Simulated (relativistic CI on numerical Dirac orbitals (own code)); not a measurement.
Og LXXIII: computed level list

These numbers are calculated, not measured: Dirac-Coulomb-Breit CI, separate exchange-only KLI orbitals for each configuration, a model potential for QED, unscaled Slater integrals (own radial code, finite nucleus).

CI space (outside the closed core [Ar] 3d10): 4s2.4p6.4d10, 4s2.4p6.4d9.4f, 4s2.4p5.4d10.4f, 4s2.4p6.4d9.5s, 4s.4p6.4d10.4f, 4s2.4p6.4d9.5p, 4s2.4p6.4d9.5d, 4s2.4p5.4d10.5s, 4s2.4p6.4d9.5f, 4s2.4p6.4d9.5g, 4s2.4p5.4d10.5p, 4s2.4p6.4d9.6s, 4s2.4p5.4d10.5d, 4s2.4p6.4d9.6p, 4s.4p6.4d10.5s, 4s2.4p6.4d9.6d, 4s2.4p5.4d10.5f, 4p6.4d10.4f2, 4p6.4d9.4f3, 4p5.4d10.4f3, 4p6.4d9.4f2.5s, 4p6.4d9.4f2.5p, 4p6.4d9.4f2.5d. Double excitations out of closed p, d and f shells are left out; levels of such configurations are missing from the list, as are those of other unlisted configurations, and high levels can miss mixing partners. These lack a partner that the ground configuration has and come out too high: 4s2.4p5.4d10.5s, 4s2.4p6.4d9.5f, 4s2.4p6.4d9.5g, 4s2.4p5.4d10.5p, 4s2.4p6.4d9.6s.

```tsv
No.	Configuration	Term	J	E (Ry)	%	Next component (%)	Landé g
1	4s2.4p6.4d10	1S	0	0.000	100		
2	4s2.4p6.4d9.4f	3P°	0	29.864	100		
3	4s2.4p6.4d9.4f	3P°	1	30.443	64	36 3D°	1.126
4	4s2.4p6.4d9.4f	3H°	5	30.827	53	42 1H°	1.014
5	4s2.4p6.4d9.4f	3D°	2	31.009	52	29 3F°	1.038
6	4s2.4p6.4d9.4f	3F°	3	31.392	54	19 3G°	1.030
7	4s2.4p6.4d9.4f	3G°	4	31.460	51	27 1G°	1.014
8	4s2.4p6.4d9.4f	3H°	6	35.125	100		1.153
9	4s2.4p6.4d9.4f	1D°	2	35.310	51	32 3P°	1.121
10	4s2.4p6.4d9.4f	3F°	4	35.884	66	31 1G°	1.148
11	4s2.4p6.4d9.4f	3G°	5	36.125	82	17 1H°	1.151
12	4s2.4p6.4d9.4f	3D°	3	36.221	48	43 1F°	1.132
13	4s2.4p6.4d9.4f	3D°	1	37.947	44	29 3P°	0.913
14	4s2.4p6.4d9.4f	3H°	4	44.971	83	15 1G°	0.822
15	4s2.4p6.4d9.4f	3F°	2	45.324	53	37 1D°	0.849
16	4s2.4p6.4d9.4f	3G°	3	46.052	69	27 1F°	0.823
17	4s2.4p6.4d9.4f	1P°	1	49.027	72	20 3D°	0.924
18	4s2.4p6.4d9.4f	3P°	2	49.318	49	38 3D°	1.274
19	4s2.4p6.4d9.4f	3H°	5	49.768	46	41 1H°	1.028
20	4s2.4p6.4d9.4f	3F°	3	50.211	42	36 3D°	1.128
21	4s2.4p6.4d9.4f	3G°	4	50.364	47	27 1G°	1.061
22	4s2.4p5.4d10.4f	3D	1	73.645	100		0.487
23	4s2.4p5.4d10.4f	3G	4	74.301	54	42 1G	1.022
24	4s2.4p5.4d10.4f	3D	2	74.462	51	45 3F	0.920
25	4s2.4p5.4d10.4f	3F	3	74.778	51	23 3G	0.985
26	4s2.4p5.4d10.4f	3G	5	78.574	100		1.186
27	4s2.4p5.4d10.4f	1F	3	79.054	44	41 3D	1.128
28	4s2.4p5.4d10.4f	3F	4	79.521	71	24 1G	1.166
29	4s2.4p5.4d10.4f	1D	2	79.594	62	28 3D	1.000
30	4s2.4p6.4d9.5s	3D	3	99.149	100		1.320
31	4s2.4p6.4d9.5s	1D	2	99.351	59	41 3D	1.054
32	4s2.4p6.4d9.5p	3P°	2	108.156	49	35 3D°	1.279
33	4s2.4p6.4d9.5p	3F°	3	108.274	45	33 1F°	1.096
34	4s2.4p6.4d9.5s	3D	1	113.537	100		0.483
35	4s2.4p6.4d9.5s	3D	2	113.662	59	41 1D	1.083
36	4s2.4p6.4d9.5p	3F°	2	122.551	75	19 1D°	0.750
37	4s2.4p6.4d9.5p	3D°	1	122.907	50	33 1P°	0.821
38	4s2.4p5.4d10.5s	3P°	2	142.265	95	3 4s2.4p6.4d9.5p 1D°	1.470
39	4s2.4p5.4d10.5s	1P°	1	142.497	62	31 3P°	1.150
40	4s2.4p6.4d9.5p	3F°	4	145.849	100		1.238
41	4s2.4p6.4d9.5p	1D°	2	146.234	45	40 3P°	1.211
42	4s2.4p6.4d9.5p	3D°	3	146.294	71	27 1F°	1.227
43	4s2.4p6.4d9.5p	1P°	1	146.394	56	29 3P°	1.094
44	4s2.4p5.4d10.5p	3P	1	151.218	48	30 3S	1.495
45	4s2.4p5.4d10.5p	3D	2	151.513	49	33 1D	1.152
```

Energies count from the lowest computed level; ° marks odd parity.

The mean weight of the leading LS term, summed over parents, in these 45 levels is 65 %, and that of the leading jj configuration (from the same eigenvectors) 99 %, so jj coupling describes them better and the LS labels are nominal.

At this charge energies of transitions that change n are usually good to better than 1 %, and those within a shell (Δn = 0) to a few per cent.

LS names give the leading component of a level, which can be under half, so a name can repeat, a term be missing and a line seem to break the LS rules.

Cost: the run behind this took 4.2 s (wall time) on one thread of Arm Neoverse V1. The host was shared, so the time is rough.
